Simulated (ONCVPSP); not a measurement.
Pseudopotential generation for lithium (Li): ONCV, PBE, scalar-relativistic.

Li, optimised norm-conserving Vanderbilt (ONCV), made with ONCVPSP 4.0.1 (PBE, scalar-relativistic). Core [He], reference 2s0.5 (charge +0.5). Waves: 2s: rc 2.95 bohr, ncon 4, nbas 8, qcut 2.6 1/bohr, 2 projectors, debl 2 Ha; p scattering state at 0.3 Ha: rc 2.55 bohr, ncon 4, nbas 6, qcut 2.7 1/bohr, 2 projectors, debl 0.6 Ha; d scattering state at 0.46 Ha: rc 2.25 bohr, ncon 4, nbas 8, qcut 4 1/bohr, 1 projector. Local part: polynomial inside 1.45 bohr (lpopt 5, dvloc0 0 Ha). Core correction: none.

All-electron outer shells of the reference configuration (PBE, scalar-relativistic, ld1.x):

```tsv
shell	level (eV)	outermost node (bohr)	outermost maximum (bohr)
1s	-55.76	–	0.36
2s	-5.34	0.83	2.90
```

**Question.** Does this generation succeed?

**Answer.** No. ONCVPSP 4.0.1 stopped with "test_data: must have ncon+3 <= nbas <= ncon+5, l= 1": the input breaks a rule of the program on the basis size: nbas must lie between ncon + 3 and ncon + 5.

The ONCVPSP run behind this lasted 0.01 s of wall time on one thread (processor not recorded).
